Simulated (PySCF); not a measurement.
C2H10Ga2O2, neutral, multiplicity 1. Atoms are numbered in the order given.

```xyz
16

Ga     1.4744    -0.2789     0.0746
Ga    -1.4723     0.2738    -0.1201
O      0.2483     1.2365    -0.2488
C      0.4564     2.5382     0.2879
H      1.3354     2.5480     0.9688
H      0.6349     3.2718    -0.5279
H     -0.4292     2.8703     0.8727
H      2.1925     0.0158     1.4465
H      2.0856    -0.8290    -1.2707
O     -0.2510    -1.2213     0.3331
C     -0.4617    -2.5292    -0.1880
H     -1.4657    -2.8993     0.1085
H     -0.3914    -2.5549    -1.2994
H      0.2928    -3.2300     0.2274
H     -2.2032     0.8401     1.1564
H     -2.0650    -0.0508    -1.5447
```
Charge 0, spin multiplicity 1.

Coordinates come from a PBE-D3(BJ)/def2-SVP optimisation. The isomer is the one that the SMILES or the coordinates give; other isomers of the formula were not compared.

Level of theory: TDA-ωB97X/def2-SVPD run with PySCF 2.14.0.

Vertical excitations. Isolated molecule, no solvent.

```csv
state,energy (eV),λ (nm),f,main pairs
S1,6.53,190,0.000,HOMO→LUMO 84 %
S2,6.98,178,0.000,"HOMO−1→LUMO 60 %, HOMO→LUMO+4 31 %"
S3,7.48,166,0.006,"HOMO−3→LUMO 48 %, HOMO→LUMO+3 26 %, HOMO→LUMO+5 11 %"
S4,7.63,162,0.000,HOMO−2→LUMO 88 %
S5,7.77,160,0.041,"HOMO→LUMO+3 53 %, HOMO−3→LUMO 34 %"
S6,7.89,157,0.000,"HOMO−4→LUMO 63 %, HOMO−1→LUMO+4 19 %"
T1,6.28,197,0,HOMO→LUMO 79 %
T2,6.68,186,0,"HOMO−1→LUMO 59 %, HOMO→LUMO+4 28 %"
```
Triplets are in the Tamm–Dancoff approximation.
